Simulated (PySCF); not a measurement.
Order these species by their calculated properties.

Species are written as SMILES; each is one conformer at its optimised geometry, gas phase, non-relativistic unless stated; the electronic structure was computed with PySCF and density fitting.

Dipoles, sizes and rotational constants follow the conformer. The torsions of the flexible species, by atom-mapped SMILES:
- `[CH3:1][C:2]#[C:3][C:4]1([SH:5])[CH2:6][CH2:7]1`: H–S5–C4–C3 -63°
- `[CH2:1]=[C:2]([CH3:3])[P:4]([CH3:5])[C:6]([CH3:7])([CH3:8])[CH3:9]`: C1–C2–P4–C5 -166°, C2–P4–C6–C7 165°
- `[SH:1][CH:2]1[CH2:3][CH2:4][CH2:5]1`: H–S1–C2–C3 69°
- `[CH3:1][CH2:2][CH:3]1[CH2:4][P:5]([CH:6]([CH3:7])[CH3:8])[CH2:9]1`: C1–C2–C3–C4 -69°, C4–P5–C6–C7 158°
- `[CH3:1][O:2][C:3](=[O:4])[c:5]1[n:6][n:7][s:8][c:9]1[SiH3:10]`: C1–O2–C3–O4 0°, O2–C3–C5–N6 0°
- `[CH2:1]=[CH:2]/[CH:3]=[CH:4]/[C:5]([CH3:6])([CH3:7])[CH3:8]`: C1–C2–C3–C4 180°, C3–C4–C5–C6 121°
- `[CH2:1]1[CH2:2][CH:3]([CH:4]2[CH2:5][CH2:6][CH2:7]2)[CH2:8]1`: C2–C3–C4–C5 76°

The conformers of `C1CCC2(CC1)CC2` and `C/C=C\[Si@@H]1CC[SiH2][SiH2]N1` aren't listed.

Question: Rank by HOMO–LUMO gap, highest first (PBE0/pcSseg-1 at GFN2-xTB geometries).
A. `C1CCC2(CC1)CC2`
B. `CC#CC1(S)CC1`
C. `SC1CCC1`
D. `C=C(C)P(C)C(C)(C)C`

Answer: A (9.00 eV), C (7.30 eV), B (6.99 eV), D (6.22 eV).

Give the two extremes of that set in kcal/mol.

`C=C(C)P(C)C(C)(C)C`: 143 kcal/mol; `C1CCC2(CC1)CC2`: 208 kcal/mol.

Question: Rank by smallest rotational constant, lowest first (GFN2-xTB).
A. `CC#CC1(S)CC1`
B. `COC(=O)c1nnsc1[SiH3]`
C. `C=C(C)P(C)C(C)(C)C`
D. `CCC1CP(C(C)C)C1`
E. `SC1CCC1`
F. `[CH2]C#CC` [radical]

Answer: B (0.533 GHz), D (0.660 GHz), C (0.948 GHz), A (1.037 GHz), E (2.253 GHz), F (3.625 GHz).

Give the two extremes of that set in cm⁻¹.

`COC(=O)c1nnsc1[SiH3]`: 0.0178 cm⁻¹; `[CH2]C#CC` [doublet state]: 0.1209 cm⁻¹.

Question: Rank by HOMO energy, lowest first (PBE0/pcSseg-1 at GFN2-xTB geometries).
A. `C=C/C=C/C(C)(C)C`
B. `COC(=O)c1nnsc1[SiH3]`
C. `C=C(C)P(C)C(C)(C)C`
D. `SC1CCC1`
E. `C1C2(CCCC1)CC2`
F. `C/C=C\[Si@@H]1CC[SiH2][SiH2]N1`

Answer: B (-7.78 eV), E (-7.49 eV), F (-6.99 eV), D (-6.65 eV), A (-6.48 eV), C (-6.20 eV).

Give the two extremes of that set in hartree.

`COC(=O)c1nnsc1[SiH3]`: -0.286 Eh; `C=C(C)P(C)C(C)(C)C`: -0.228 Eh.

Question: Rank by dipole moment, highest first (PBE0/pcSseg-1 at GFN2-xTB geometries).
A. `C=C/C=C/C(C)(C)C`
B. `C=C(C)P(C)C(C)(C)C`
C. `COC(=O)c1nnsc1[SiH3]`
D. `C1CC(C2CCC2)C1`

Answer: C (2.26 D), B (1.43 D), A (0.66 D), D (0.00 D).

Give the two extremes of that set in atomic units.

`C1CC(C2CCC2)C1`: 0.00 au; `COC(=O)c1nnsc1[SiH3]`: 0.89 au.

Timing: 10 timed runs behind this (inputs of 9 to 26 atoms) needed 12 to 67 s of wall time each (median 47 s), on one thread of various Arm Neoverse and Intel Xeon processors (where recorded). Some hosts were shared, so the times are rough.
